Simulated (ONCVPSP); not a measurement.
**phosphorus (P): excitation energies, all-electron against ONCV**

- Element: P (Z = 15)
- Generator: ONCVPSP 4.0.1
- Type: optimised norm-conserving Vanderbilt (ONCV)
- Functional: LDA (Perdew-Zunger)
- Relativity: scalar-relativistic
- Frozen core: [Ne]
- Valence charge: 5
- Reference configuration: 3s2 3p3
- Partial waves: 3s: rc 1.55 bohr, ncon 3, nbas 7, qcut 5.3 1/bohr, 2 projectors, debl 2 Ha; 3p: rc 2.00 bohr, ncon 4, nbas 8, qcut 3.7 1/bohr, 1 projector; d scattering state at 0.31 Ha: rc 2.05 bohr, ncon 4, nbas 8, qcut 5.5 1/bohr, 2 projectors, debl 2.3 Ha
- Local potential: polynomial inside 1.30 bohr (lpopt 5, dvloc0 0 Ha)
- Core correction: polynomial model core, fcfact 0.6

Energies are relative to the spin-unpolarised reference configuration 3s2 3p3; without spin polarisation the order of configurations can differ from experiment.

```tsv
valence configuration	charge	ΔE all-electron (eV)	error AE − PS (meV)
3s2 3p2	+1	9.821	+2.3
3s2 3p1	+2	29.070	+13
3s2 3p0	+3	58.965	+27
3s1 3p3	+1	18.893	+10
```

Cost: the ONCVPSP run behind this needed 2.4 s of wall time on one thread (processor not recorded).
